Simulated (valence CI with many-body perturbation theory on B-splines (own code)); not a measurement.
# Ladder of approximations for Rn46+

Computed by valence CI with perturbative core correlation (CI+MBPT): four valence electrons over a frozen Dirac-Fock core [Kr], a basis of 9 s, 9 p, 10 d, 8 f, 5 g, 3 h, 1 i functions for each j, with the one-electron correlation potential Σ1, the two-electron term Σ2, the three-electron term Σ3, Breit, model QED; selected CI, second order for the rest (own B-spline code, finite nucleus).

No measured spectrum was set against this ion. As an estimate, large intervals hold to a few tenths of a per cent, small ones and those within an open d or f shell to about a per cent. The list stops below the first excitations out of the core. Only levels of the ground parity were solved; by the run's estimate the other parity begins above the list, which can be wrong where configurations are misplaced.

Each rung adds one term. CI alone is the Dirac-Coulomb CI over the frozen core; QED comes last and gives the full result, which names the levels. Energies are above (4d3/2^4) J=0 on the same rung, in eV.

Levels are named by their leading jj configuration (3d3/2^4 stands for four electrons in 3d with j = 3/2), which in mixed levels can hold well under half, so a name can repeat and another be missing. Letters in brackets count levels of one name in rising energy.

```csv
Level,CI alone,Σ1,Σ2,Σ3,Breit,QED,Full
(4d3/2^3 4d5/2) J=1,36.63,+0.140,+0.089,+0.088,-0.747,+0.102,36.30
(4d3/2^3 4d5/2) J=4,43.53,+0.145,-0.298,-0.035,-0.989,+0.103,42.46
(4d3/2^3 4d5/2) J=2,44.52,+0.147,-0.198,+0.011,-0.864,+0.105,43.72
(4d3/2^3 4d5/2) J=3,46.23,+0.147,-0.337,-0.043,-0.879,+0.104,45.22
(4d3/2^2 4d5/2^2) J=0 [a],77.61,+0.280,+0.247,-0.004,-1.446,+0.204,76.89
(4d3/2^2 4d5/2^2) J=2 [a],77.81,+0.278,+0.061,+0.078,-1.488,+0.202,76.94
(4d3/2^2 4d5/2^2) J=4 [a],79.86,+0.284,-0.098,+0.052,-1.688,+0.205,78.62
(4d3/2^2 4d5/2^2) J=3 [a],80.43,+0.284,-0.123,+0.013,-1.592,+0.205,79.22
(4d3/2^2 4d5/2^2) J=5,83.11,+0.286,-0.377,-0.015,-1.804,+0.204,81.41
(4d3/2^2 4d5/2^2) J=6,85.18,+0.288,-0.534,-0.009,-1.965,+0.205,83.17
(4d3/2^2 4d5/2^2) J=1,84.67,+0.285,-0.120,-0.016,-1.544,+0.206,83.48
(4d3/2^2 4d5/2^2) J=3 [b],86.53,+0.284,-0.345,-0.058,-1.644,+0.204,84.97
(4d3/2^2 4d5/2^2) J=4 [b],87.38,+0.287,-0.378,-0.148,-1.768,+0.205,85.58
(4d3/2^2 4d5/2^2) J=2 [b],87.68,+0.285,-0.279,-0.047,-1.640,+0.206,86.21
(4d3/2^2 4d5/2^2) J=2 [c],93.34,+0.284,+0.021,-0.112,-1.532,+0.205,92.20
(4d3/2^2 4d5/2^2) J=4 [c],96.29,+0.287,-0.501,-0.127,-1.657,+0.206,94.50
(4d3/2^2 4d5/2^2) J=2 [d],102.13,+0.290,-0.406,-0.232,-1.544,+0.208,100.45
(4d3/2^2 4d5/2^2) J=0 [b],109.67,+0.294,-0.141,-0.261,-1.460,+0.213,108.32
(4d3/2 4d5/2^3) J=4 [a],120.86,+0.421,+0.105,-0.022,-2.367,+0.306,119.30
```

The middle columns are the shifts that each term adds.

Question: How does the ionisation energy move along the ladder, and which term matters most?

Answer: CI alone 2465.5, + Σ1 2468.5, + Σ2 2471.1, + Σ3 2471.1, + Breit 2469.1, + QED 2469.2 eV. The largest step is Σ1, 3.0 eV. NIST lists 2467 ± 4 eV (theoretical).

The calculation behind this took 2.3 min on one thread of Arm Neoverse V1. The host was shared with other jobs, which can slow a run.
